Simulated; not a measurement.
Initial-state core-level shifts of neutral francium when its valence configuration changes from [Rn] 7s1. All-electron calculation, Dirac Kohn-Sham, PBE, spin-unpolarised, spherical densities, finite nucleus; open shells fill j = l - 1/2 first; Fermi nuclear charge, rms radius 5.6951 fm. Program: a radial shooting solver on a logarithmic mesh with Libxc functionals. Shifts are changes of the shell-averaged eigenvalues in eV (positive: less bound); the change of the density at the nucleus, which sets a Mossbauer isomer shift, is in e/bohr^3, on a base of 4.087e+06.

6d1: 1s -0.533; 3p -0.514; 3d -0.513; 6p -0.478; density at nucleus -51.5
5f1: 1s -3.551; 3p -3.546; 3d -3.546; 6p -3.434; density at nucleus -48.3
7s0.5 7p0.5: 1s -0.622; 3p -0.623; 3d -0.623; 6p -0.597; density at nucleus -23.0
7p1: 1s -1.214; 3p -1.216; 3d -1.216; 6p -1.161; density at nucleus -47.8
5f0.5 7s0.5: 1s -1.927; 3p -1.925; 3d -1.925; 6p -1.886; density at nucleus -18.3

Cost: 6 timed runs behind this took 0.24 to 0.58 s of wall time each (median 0.26 s), on one thread of Arm Neoverse N1. The hosts were shared, so the times are rough.
